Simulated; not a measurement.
Minus the highest occupied eigenvalue as an estimate of the ionisation energy, Bk40+ to Bk59+. The LB94 potential has the -1/r tail that LDA and GGA lack but no energy functional. Calculated with a radial shooting solver on a logarithmic mesh with Libxc functionals: Dirac Kohn-Sham, LB94 model potential, spin-unpolarised, spherical densities, finite nucleus; open shells fill j = l - 1/2 first; Fermi nuclear charge, rms radius 5.82 fm (estimated from 0.836 A^(1/3) + 0.57 fm).

species   configuration   HOMO  -e(HOMO) (eV)  <r> (bohr)  IE, NIST (eV)    kind
Bk40+    [Kr] 4d10 4f11  4f7/2         1871.4       0.301           1800  theory
Bk41+    [Kr] 4d10 4f10  4f7/2         1945.0       0.298           1890  theory
Bk42+     [Kr] 4d10 4f9  4f7/2         2019.7       0.296           1970  theory
Bk43+     [Kr] 4d10 4f8  4f7/2         2095.4       0.293           2050  theory
Bk44+     [Kr] 4d10 4f7  4f7/2         2172.2       0.290           2140  theory
Bk45+     [Kr] 4d10 4f6  4f5/2         2270.2       0.284           2240  theory
Bk46+     [Kr] 4d10 4f5  4f5/2         2349.9       0.281           2320  theory
Bk47+     [Kr] 4d10 4f4  4f5/2         2430.7       0.279           2410  theory
Bk48+     [Kr] 4d10 4f3  4f5/2         2512.5       0.276           2490  theory
Bk49+     [Kr] 4d10 4f2  4f5/2         2595.3       0.274           2580  theory
Bk50+     [Kr] 4d10 4f1  4f5/2         2679.1       0.272           2670  theory
Bk51+         [Kr] 4d10  4d5/2         3076.0       0.299           3080  theory
Bk52+          [Kr] 4d9  4d5/2         3153.4       0.297           3154  theory
Bk53+          [Kr] 4d8  4d5/2         3231.5       0.295           3232  theory
Bk54+          [Kr] 4d7  4d5/2         3310.3       0.294           3315  theory
Bk55+          [Kr] 4d6  4d5/2         3389.7       0.292           3393  theory
Bk56+          [Kr] 4d5  4d5/2         3469.6       0.290           3469  theory
Bk57+          [Kr] 4d4  4d3/2         3629.6       0.281           3630  theory
Bk58+          [Kr] 4d3  4d3/2         3712.8       0.280           3709  theory
Bk59+          [Kr] 4d2  4d3/2         3796.7       0.278           3797  theory

Reference values: NIST Atomic Spectra Database (exp. = measured, semi-emp. = semi-empirical, theory = theoretical value adopted there). Spin polarisation and multiplet splitting are left out.

Beside tabulated values, note that spin-unpolarised runs miss the spin-polarisation part of the exchange energy of open shells.

Timing: 20 timed runs behind this took 0.13 to 0.16 s of wall time each (median 0.15 s), on one thread (processor not recorded).
